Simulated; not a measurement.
Species: Md23+. Configuration: [Kr] 4d10 4f14 5s1 5p6 5d10 6p1 (not the ground configuration).

Method: scalar-relativistic Kohn-Sham, SOGGA, spin-polarised, spherical densities, finite nucleus; open shells are filled with parallel spins first (spin-orbit coupling, left out, can overturn this in heavy ions); Fermi nuclear charge, rms radius 5.89 fm (estimated from 0.836 A^(1/3) + 0.57 fm); computed with a radial shooting solver on a logarithmic mesh with Libxc functionals.

Energy parts (eV):
| part | energy |
|---|---|
| total | -963240.19 |
| kinetic | 1184357.35 |
| electron-nucleus | -2440549.93 |
| Hartree | 307318.46 |
| exchange-correlation | -14366.07 |

Orbitals (lengths in bohr, moments of r in powers of bohr; <r^-3> diverges for s and p1/2; r(90%) holds 90 % of the orbital's charge):
orbital  occ.  eigenvalue (eV)  <r^-3>      <r>      <r^2>  r(90%)
1s up       1        -146745.4       -  0.01181  0.0001989  0.0221
1s down     1        -146744.7       -  0.01181  0.0001989  0.0221
2s up       1        -28941.39       -  0.04952   0.002932  0.0778
2s down     1        -28940.98       -  0.04952   0.002932  0.0778
2p up       3        -23274.40   71420  0.04751   0.002775  0.0779
2p down     3        -23273.99   71420  0.04751   0.002775  0.0779
3s up       1        -7947.252       -   0.1281    0.01883   0.189
3s down     1        -7946.848       -   0.1281    0.01883   0.189
3p up       3        -6406.385   18000   0.1346    0.02104   0.201
3p down     3        -6405.976   18000   0.1346    0.02104   0.201
3d up       5        -5257.394    1817   0.1231    0.01768   0.190
3d down     5        -5256.992    1817   0.1231    0.01768   0.190
4s up       1        -2542.006       -   0.2742    0.08481   0.392
4s down     1        -2541.404       -   0.2742    0.08479   0.392
4p up       3        -2038.637    5009   0.2993     0.1016   0.431
4p down     3        -2037.968    5011   0.2992     0.1016   0.431
4d up       5        -1599.909   471.2   0.3085     0.1093   0.454
4d down     5        -1599.150   471.5   0.3084     0.1092   0.454
4f up       7        -1161.313   109.8   0.2963     0.1016   0.453
4f down     7        -1160.553   109.9   0.2961     0.1014   0.452
5s up       1        -997.3146       -   0.5417     0.3272   0.759
5s down     0        -995.2972       -   0.5418     0.3273   0.759
5p up       3        -825.9278    1451   0.6032     0.4066   0.848
5p down     3        -824.0465    1448   0.6033     0.4067   0.848
5d up       5        -662.5679   127.4   0.6632     0.4945   0.943
5d down     5        -660.7589   127.2   0.6631     0.4942   0.942
6s up       0        -511.0902       -   0.9692      1.041    1.34
6s down     0        -508.5966       -   0.9680      1.039    1.33
5f up       0        -501.3869   25.38   0.7373     0.6169    1.07
5f down     0        -499.4959   25.38   0.7365     0.6155    1.07
6p up       1        -443.1408   535.8    1.074      1.280    1.48
6p down     0        -440.4168   537.5    1.073      1.278    1.48

The highest occupied level is 6p up at -443.14 eV. The configuration is held as typed, so some empty levels lie below it. The density falls to 0.001 e/bohr^3 at r = 1.92 bohr. The electron density at the nucleus is 1.491e+07 e/bohr^3 (large components only). The spin density at the nucleus is 20005 e/bohr^3 (1s 49, 2s 19, 3s 9, 4s 0, 5s 19928).

Cost: the calculation behind this needed 0.32 s on one thread (processor not recorded).
